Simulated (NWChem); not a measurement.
# CH5F2InO; SMILES of its parts CO.[F][InH][F]

```xyz
10

In     0.0414    -0.6490    -0.2301
H      0.0337    -1.6469    -1.5964
F      1.6072    -0.1192     0.8376
F     -1.5397    -0.3517     0.9631
C      0.2912     2.5771    -0.0247
O     -0.5920     1.5430    -0.4531
H     -0.2874     3.4469     0.3199
H      0.8898     2.8788    -0.8941
H      0.9649     2.2174     0.7674
H     -1.2497     1.3362     0.2466
```
Atoms are numbered in this order, from 1.

Geometry: optimised at PBE0/def2-SVP. No frequency run checked for a minimum. def2 effective core potentials on In; no spin-orbit coupling.

Q: List the 4 lowest vertical singlet excitations from B3LYP/def2-SVP with def2 effective core potentials on In, full TDDFT (NWChem).

A: 
```
state  energy (eV)  oscillator strength  leading excitation (squared amplitude)
-----  -----------  -------------------  --------------------------------------
S1            6.72                0.014                      HOMO → LUMO (0.74)
S2            6.83                0.027                    HOMO−1 → LUMO (0.42)
S3            6.92                0.043                    HOMO−1 → LUMO (0.40)
S4            6.98                0.033                    HOMO−3 → LUMO (0.55)
```
